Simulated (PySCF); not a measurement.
Dipole moment (D) of eight silicon and germanium compounds: PBE beside CAM-B3LYP, computed with PySCF for isolated molecules in the bases named; differences from unrounded values. The eight are the first of their class met in an unordered collection, after screening for sound electronic states; none was chosen by its value, except that the dipole had to exceed 0.05 D. Each molecule has one DFT geometry for both levels.

| molecule | basis | CAM-B3LYP |
|---|---|---|
| Si(Me)(OH)3 (CH6O3Si), SMILES C[Si](O)(O)O | def2-TZVP | 1.42 |
| C₂H₇ClSi₃, SMILES [SiH2]1[Si@@H](C=C[SiH2]1)Cl | def2-TZVP | 1.73 |
| C₂H₆OSi₂, SMILES C1=C[SiH2]O[SiH2]1 | def2-TZVP | 1.62 |
| ClFGeH2O2, SMILES [OH][Ge]([OH])([F])[Cl] | def2-TZVP | 1.95 |
| Si(OH)2(SH)2 (H₄O₂S₂Si), SMILES O[Si](O)(S)S | def2-TZVP | 0.83 |
| Si(Cl)(Me)(OH)2 (CH5ClO2Si), SMILES C[Si](O)(O)Cl | def2-TZVP | 0.97 |
| C2H7FSi3, SMILES F[SiH2]C#C[SiH2][SiH3] | def2-TZVP | 1.60 |
| CH7FOSi2, SMILES [SiH2](O[SiH2]F)C | def2-TZVP | 0.77 |

Estimate the PBE values and say how PBE differs from CAM-B3LYP over the set. (An estimate is asked for; the answer gives what the named calculation found.)


```csv
molecule,PBE,difference
"Si(Me)(OH)3 (CH6O3Si), SMILES C[Si](O)(O)O",1.34,-0.08
"C₂H₇ClSi₃, SMILES [SiH2]1[Si@@H](C=C[SiH2]1)Cl",1.62,-0.10
"C₂H₆OSi₂, SMILES C1=C[SiH2]O[SiH2]1",1.55,-0.08
"ClFGeH2O2, SMILES [OH][Ge]([OH])([F])[Cl]",1.91,-0.04
"Si(OH)2(SH)2 (H₄O₂S₂Si), SMILES O[Si](O)(S)S",0.86,0.03
"Si(Cl)(Me)(OH)2 (CH5ClO2Si), SMILES C[Si](O)(O)Cl",0.93,-0.04
"C2H7FSi3, SMILES F[SiH2]C#C[SiH2][SiH3]",1.51,-0.08
"CH7FOSi2, SMILES [SiH2](O[SiH2]F)C",0.77,-0.01
```
PBE lies below CAM-B3LYP in 7 and above it in 1 of the eight; the mean signed difference is -0.05 and the largest -0.10 D.
